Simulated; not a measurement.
The numbers below are computed, except where a source is named.
Species: At II. Configuration: [Hg] 6p4.

Code: a radial shooting solver on a logarithmic mesh with Libxc functionals. Model: Dirac Kohn-Sham, LDA (Slater exchange, Perdew-Zunger correlation), spin-unpolarised, spherical densities, point nucleus; open shells fill j = l - 1/2 first.

Energy parts (eV):
part                       energy
total                  -623556.46
kinetic                 736316.21
electron-nucleus      -1586516.27
Hartree                 237618.05
exchange-correlation    -10974.45

Orbitals (lengths in bohr, moments of r in powers of bohr; <r^-3> diverges for s and p1/2; r(max) is where P^2 peaks):
| orbital | occ. | eigenvalue (eV) | <r^-3> | <r^2> | r(max) |
|---|---|---|---|---|---|
| 1s1/2 | 2 | -95693.32 | - | 0.0003252 | 0.009296 |
| 2s1/2 | 2 | -17339.75 | - | 0.004855 | 0.05456 |
| 2p1/2 | 2 | -16677.25 | - | 0.003397 | 0.03965 |
| 2p3/2 | 4 | -14079.21 | 26550 | 0.004573 | 0.04772 |
| 3s1/2 | 2 | -4235.911 | - | 0.03144 | 0.1536 |
| 3p1/2 | 2 | -3935.780 | - | 0.02846 | 0.1428 |
| 3p3/2 | 4 | -3350.193 | 6362 | 0.03473 | 0.1591 |
| 3d3/2 | 4 | -2861.033 | 1123 | 0.02634 | 0.1230 |
| 3d5/2 | 6 | -2737.841 | 901.1 | 0.02803 | 0.1274 |
| 4s1/2 | 2 | -1003.112 | - | 0.1491 | 0.3440 |
| 4p1/2 | 2 | -871.5663 | - | 0.1504 | 0.3409 |
| 4p3/2 | 4 | -725.0636 | 1600 | 0.1806 | 0.3735 |
| 4d3/2 | 4 | -511.7319 | 259.2 | 0.1849 | 0.3633 |
| 4d5/2 | 6 | -484.4185 | 202.9 | 0.1951 | 0.3730 |
| 4f5/2 | 6 | -206.0935 | 46.55 | 0.2045 | 0.3249 |
| 4f7/2 | 8 | -199.5948 | 43.96 | 0.2103 | 0.3294 |
| 5s1/2 | 2 | -194.4186 | - | 0.6964 | 0.7363 |
| 5p1/2 | 2 | -147.2857 | - | 0.7829 | 0.7665 |
| 5p3/2 | 4 | -117.1919 | 325.0 | 0.9541 | 0.8417 |
| 5d3/2 | 4 | -50.2989 | 38.28 | 1.395 | 0.9502 |
| 5d5/2 | 6 | -46.3565 | 29.30 | 1.492 | 0.9787 |
| 6s1/2 | 2 | -27.6675 | - | 4.166 | 1.705 |
| 6p1/2 | 2 | -16.8907 | - | 5.866 | 1.949 |
| 6p3/2 | 2 | -13.5200 | 34.91 | 7.520 | 2.201 |
| 7s1/2 | 0 | -5.4048 | - | 27.61 | 4.433 |
| 6d3/2 | 0 | -3.7636 | 1.513 | 23.60 | 3.634 |
| 6d5/2 | 0 | -3.6091 | 1.161 | 25.18 | 3.763 |
| 7p1/2 | 0 | -3.3702 | - | 44.73 | 5.527 |
| 7p3/2 | 0 | -2.9210 | 4.826 | 55.75 | 6.189 |
| 5f5/2 | 0 | -0.9378 | 0.004347 | 241.2 | 12.61 |
| 5f7/2 | 0 | -0.9374 | 0.004066 | 241.7 | 12.63 |

The highest occupied level is 6p3/2 at -13.520 eV. The density falls to 0.001 e/bohr^3 at r = 4.29 bohr. Summed over all electrons, <r^2> = 63.12 bohr^2, which gives a Langevin (diamagnetic) susceptibility term of -50 x 10^-6 cm^3/mol. For comparison, the ionisation energy in NIST's Atomic Spectra Database is 17.88 eV (semi-empirical). In exact Kohn-Sham theory the highest level is minus the ionisation energy, but local and semilocal functionals leave it too shallow, through self-interaction and a potential that decays too fast; potentials with the right tail come closer.

Beside tabulated values, note that spin-unpolarised runs miss the spin-polarisation part of the exchange energy of open shells.

Cost: the calculation behind this needed 0.28 s on one thread (processor not recorded).
